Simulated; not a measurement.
Input and output for trans-Cu(NH3)2(malonaldehydate)2 (C₆H₁₂CuN₂O₄).

```yaml
crystal:
  periodic: [false, false, false]
  atoms:
    - {symbol: Cu, position_ang: [-0.000816, 0.000595, 0.000281]}
    - {symbol: N, position_ang: [-0.108914, -0.112650, 2.314182]}
    - {symbol: H, position_ang: [-0.805861, -0.772085, 2.684868]}
    - {symbol: H, position_ang: [-0.332307, 0.808141, 2.713661]}
    - {symbol: H, position_ang: [0.800278, -0.395019, 2.702589]}
    - {symbol: N, position_ang: [0.110728, 0.111230, -2.313593]}
    - {symbol: H, position_ang: [0.801046, 0.777994, -2.683610]}
    - {symbol: H, position_ang: [-0.800188, 0.380858, -2.707127]}
    - {symbol: H, position_ang: [0.347380, -0.807982, -2.708937]}
    - {symbol: O, position_ang: [2.035778, -0.080217, 0.079309]}
    - {symbol: C, position_ang: [2.763394, 0.949926, -0.023143]}
    - {symbol: C, position_ang: [2.363326, 2.302277, -0.105875]}
    - {symbol: C, position_ang: [1.022168, 2.738187, -0.021265]}
    - {symbol: O, position_ang: [-0.026870, 2.038158, 0.081864]}
    - {symbol: H, position_ang: [3.870178, 0.767905, -0.044042]}
    - {symbol: H, position_ang: [3.149045, 3.067398, -0.187926]}
    - {symbol: H, position_ang: [0.869616, 3.849472, -0.041272]}
    - {symbol: O, position_ang: [-2.037030, 0.081217, -0.078879]}
    - {symbol: C, position_ang: [-2.764728, -0.948708, 0.023355]}
    - {symbol: C, position_ang: [-2.364874, -2.301079, 0.105533]}
    - {symbol: C, position_ang: [-1.023766, -2.737078, 0.021013]}
    - {symbol: O, position_ang: [0.025372, -2.037097, -0.082296]}
    - {symbol: H, position_ang: [-3.870984, -0.766950, 0.043693]}
    - {symbol: H, position_ang: [-3.150722, -3.066097, 0.187387]}
    - {symbol: H, position_ang: [-0.871258, -3.848394, 0.040211]}
basis:
  gaussian: {orbitals: aug-cc-pVDZ, fitting: {mean_field: def2-universal-jkfit}}
magnetization: {spin_polarized: true, initial_magnetization: 1}
hamiltonian: {xc: {name: RPBE}, dispersion: d4}
scf: {lower_state_search: full}
```

```sh
$ dft run in.yaml --threads 2 --pin off --events-out ev --progress --plain --max-ram 22528MiB --backend cuda --devices 0, --max-vram 18GiB
```

It prints (some lines left out):

```
Functional definition: RPBE
1392 factors; integrals over basis functions are off by at most 2.4e-1 eV
mean field evaluation 1: about -62193.5653 eV, gradient 9.4e1 eV
mean field evaluation 2: about -62193.5440 eV, gradient 9.4e1 eV
mean field evaluation 4: about -62224.8911 eV, gradient 5.4e1 eV
mean field evaluation 8: about -62230.9095 eV, gradient 1.7e0 eV
mean field evaluation 16: about -62230.9225 eV, gradient 3.9e-3 eV
mean field evaluation 32: about -62230.7259 eV, gradient 1.0e0 eV
mean field evaluation 64: about -62192.1443 eV, gradient 8.6e1 eV
mean field evaluation 96: about -62192.1102 eV, gradient 9.0e1 eV
mean field evaluation 128: about -62228.0566 eV, gradient 2.7e1 eV
mean field evaluation 160: about -62230.9224 eV, gradient 1.5e-1 eV
mean field -62230.92245939 eV, -2286.9442187482 hartree, gradient 2.0e-5 eV, S^2 0.751672; 11 other end points of the search recorded, 0 dependent functions left out
reference -62230.92260254 eV, -2286.9442240089 hartree; 62, 61 occupied and 381, 382 virtual orbitals, 1392 factors
Total energy: -62233.48030569 eV, -2287.0382178662 hartree
```

It took 21 s on 2 threads of AMD EPYC 7R13 on a shared host and a share (18 GiB) of an NVIDIA H100 80GB HBM3, peak host memory 1 GiB.
